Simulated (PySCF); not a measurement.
Cl2CrO2, singlet, geometry from GFN2-xTB (such geometries of metal compounds can be far from the true shape).

The PySCF input:
```python
from pyscf import gto, scf, dft

mol = gto.M(
    atom='''
Cr    0.36161990   -0.06306063    0.11655214
O     1.44045237   -0.59234025   -0.86408389
O     0.79045337    0.20330658    1.58311746
Cl   -0.38616068    1.66825371   -0.64495912
Cl   -1.17419951   -1.39615227    0.14204619
''',
    basis='sto-3g',
    verbose=4,
)

mf = dft.RKS(mol)
mf.xc = 'pbe0'
mf.kernel()
mf.analyze()
```

### Question
Estimate the total energy that PBE0/STO-3G run with PySCF returns for this input.

### Answer
-4183.848876 Ry

### Question
What is the computed nuclear repulsion energy (PBE0/STO-3G)?

### Answer
501.7588 Eh

### Question
Predict the HOMO-LUMO gap from PBE0/STO-3G.

### Answer
5.41 eV

### Question
What dipole moment does PBE0/STO-3G give?

### Answer
1.31 D
